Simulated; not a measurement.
Energy needed to pull apart CHBClN (SMILES ClB1C=N1), singlet, into free ground-state atoms, from the structure below (displaced at random from a GFN2-xTB minimum); no zero-point or spin–orbit terms; open-shell atoms are treated unrestricted, in their ground-state multiplicity.

```
atom    x (Å)    y (Å)    z (Å)
 Cl1  -0.4388  -1.9556   0.9448
  B2  -0.2477  -0.6652   0.3463
  C3   0.4870   0.7193  -0.1238
  N4  -0.7603   0.4663  -0.7000
  H5   1.2247   1.4356  -0.4173
```

Computed with an electronic-structure code (basis: def2-TZVPP); correlated methods freeze the cores.

| method | atomization energy (kcal/mol) |
| --- | --- |
| SPW92 | 524.0 |
| PBE-D4 | ? |
| r2SCAN-D4 | 436.3 |
| PBE0-D4 | ? |
| LC-wPBE | 431.7 |
| wB97M-V | 434.7 |
| HF | 262.5 |
| MP2 | 435.2 |
| CCSD | 395.6 |
| CCSD(T) | 411.3 |

What does PBE-D4 give? (To be estimated.)

Computed: 461.4 kcal/mol, which is about 50.0 kcal/mol more than CCSD(T)/def2-TZVPP.

What does PBE0-D4 give? (An estimate is asked for; the value comes from the calculation.)

The calculation gives: 439.8 kcal/mol, which is about 28.5 kcal/mol more than CCSD(T)/def2-TZVPP.

In triple zeta the MP2 and coupled-cluster atomization energies are still short of their basis limit by a few kcal/mol a bond, whereas those of the functionals are nearly converged, so these differences are not deviations from converged CCSD(T).

T1 diagnostic: at most 0.014. The restricted Hartree–Fock reference is unstable towards an unrestricted one here.

For scale, one of the runs: CCSD(T)/def2-TZVPP forces, 149 basis functions (an equivalent command: `dft run in.yaml --threads 4`). The run took 44 s on 4 CPU threads (shared host), with 1.8 GiB of host memory at its peak.
